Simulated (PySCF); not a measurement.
Isomers of C7H9NSi, mass 135.050 u with the commonest isotopes. Method: PBE0/pcSseg-1 in PySCF (dipole) on a GFN2-xTB geometry, gas phase. One conformer each, none proved a minimum here; rigid rotors.

Problem. Order these by rotational constant A, smallest first.
A. `[CH3:1][C:2]#[C:3][SiH2:4][n:5]1[cH:6][cH:7][cH:8][cH:9]1` with C3–Si4–N5–C6 123°
B. `[cH:1]1[cH:2][c:3]([SiH:4]2[CH2:5][CH2:6]2)[cH:7][cH:8][n:9]1` with C2–C3–Si4–C5 153°
C. `C(=N/[H])/C#CC1=C[SiH2][C@H]1C`
D. `N#CC1=C[SiH2][C@H]2C[C@@H]1C2`
E. `C#C[Si@]1(C)C[C@H](C#N)C1`
F. `[cH:1]1[cH:2][cH:3][c:4]([C@@H:5]2[CH2:6][SiH2:7]2)[n:8][cH:9]1` with C3–C4–C5–C6 -151°
G. `[CH:1]#[C:2][CH2:3][Si@H:4]1[CH2:5][C@@H:6]([C:7]#[N:8])[CH2:9]1` with C2–C3–Si4–C5 82°, C3–Si4–C5–C6 122°, Si4–C5–C6–C7 -131°, C5–C6–C9–Si4 11°, C3–Si4–C9–C6 -124°

Solution. E (2068 MHz), D (2637 MHz), A (2929 MHz), G (3370 MHz), F (3596 MHz), C (3676 MHz), B (3842 MHz).

Problem. Order these by rotational constant B, largest first.
A. `[CH3:1][C:2]#[C:3][SiH2:4][n:5]1[cH:6][cH:7][cH:8][cH:9]1` with C3–Si4–N5–C6 123°
B. `C(/C#CC1[C@H](C)[SiH2]C=1)=N/[H]`
C. `[cH:1]1[cH:2][cH:3][c:4]([C@@H:5]2[CH2:6][SiH2:7]2)[n:8][cH:9]1` with C3–C4–C5–C6 -151°
D. `[cH:1]1[cH:2][c:3]([SiH:4]2[CH2:5][CH2:6]2)[cH:7][cH:8][n:9]1` with C2–C3–Si4–C5 153°
E. `N#CC1=C[SiH2][C@H]2C[C@@H]1C2`
F. `C#C[Si@]1(C)C[C@H](C#N)C1`
G. `[CH:1]#[C:2][CH2:3][Si@H:4]1[CH2:5][C@@H:6]([C:7]#[N:8])[CH2:9]1` with C2–C3–Si4–C5 82°, C3–Si4–C5–C6 122°, Si4–C5–C6–C7 -131°, C5–C6–C9–Si4 11°, C3–Si4–C9–C6 -124°

Solution. E (1135 MHz), F (961.7 MHz), C (897.7 MHz), D (822.0 MHz), A (698.9 MHz), G (651.3 MHz), B (588.0 MHz).

Problem. Order these by dipole moment, smallest first.
A. `[CH3:1][C:2]#[C:3][SiH2:4][n:5]1[cH:6][cH:7][cH:8][cH:9]1` with C3–Si4–N5–C6 123°
B. `C1(C#C/C=N\[H])=C[SiH2][C@H]1C`
C. `[cH:1]1[cH:2][cH:3][c:4]([C@@H:5]2[CH2:6][SiH2:7]2)[n:8][cH:9]1` with C3–C4–C5–C6 -151°
D. `C#C[Si@]1(C)C[C@H](C#N)C1`
E. `[CH:1]#[C:2][CH2:3][Si@H:4]1[CH2:5][C@@H:6]([C:7]#[N:8])[CH2:9]1` with C2–C3–Si4–C5 82°, C3–Si4–C5–C6 122°, Si4–C5–C6–C7 -131°, C5–C6–C9–Si4 11°, C3–Si4–C9–C6 -124°
F. `N#CC1=C[SiH2][C@H]2C[C@@H]1C2`
G. `[cH:1]1[cH:2][c:3]([SiH:4]2[CH2:5][CH2:6]2)[cH:7][cH:8][n:9]1` with C2–C3–Si4–C5 153°

Solution. C (1.24 D), G (1.98 D), A (2.68 D), B (2.94 D), E (3.91 D), F (4.31 D), D (4.79 D).

```json
{"SMILES": "C#CC[Si@H]1C[C@@H](C#N)C1", "point group": "C1", "Ia (u·Å²)": "149.95", "Ib (u·Å²)": "776.01", "Ic (u·Å²)": "809.76", "κ": "-0.98", "μa (D)": "2.85", "μb (D)": "2.46", "μc (D)": "1.06"}
{"SMILES": "N#CC1=C[SiH2][C@H]2C[C@@H]1C2", "point group": "Cs", "Ia (u·Å²)": "191.65", "Ib (u·Å²)": "445.24", "Ic (u·Å²)": "553.60", "κ": "-0.74", "μa (D)": "4.27", "μb (D)": "0.57", "μc (D)": "0.01"}
{"SMILES": "CC#C[SiH2]n1cccc1", "point group": "C1", "Ia (u·Å²)": "172.52", "Ib (u·Å²)": "723.13", "Ic (u·Å²)": "819.23", "κ": "-0.93", "μa (D)": "2.68", "μb (D)": "0.01", "μc (D)": "0.07"}
{"SMILES": "C#C[Si@]1(C)C[C@H](C#N)C1", "point group": "Cs", "Ia (u·Å²)": "244.41", "Ib (u·Å²)": "525.50", "Ic (u·Å²)": "671.28", "κ": "-0.68", "μa (D)": "4.01", "μb (D)": "2.63", "μc (D)": "0.00"}
{"SMILES": "[H]/N=C\\C#CC1=C[SiH2][C@H]1C", "point group": "C1", "Ia (u·Å²)": "137.48", "Ib (u·Å²)": "859.49", "Ic (u·Å²)": "970.95", "κ": "-0.96", "μa (D)": "2.94", "μb (D)": "0.08", "μc (D)": "0.07"}
{"SMILES": "c1cc([SiH]2CC2)ccn1", "point group": "Cs", "Ia (u·Å²)": "131.56", "Ib (u·Å²)": "614.79", "Ic (u·Å²)": "705.77", "κ": "-0.93", "μa (D)": "1.92", "μb (D)": "0.48", "μc (D)": "0.00"}
{"SMILES": "c1ccc([C@@H]2C[SiH2]2)nc1", "point group": "C1", "Ia (u·Å²)": "140.54", "Ib (u·Å²)": "562.96", "Ic (u·Å²)": "621.22", "κ": "-0.94", "μa (D)": "0.56", "μb (D)": "1.01", "μc (D)": "0.47"}
```

Run times: 7 timed runs behind this (PBE0/pcSseg-1 NMR shielding; inputs of 18 atoms) took 48 s to 2.1 min of wall time each (median 73 s), on one thread of various Arm Neoverse and Intel Xeon processors. The hosts were shared with other jobs.
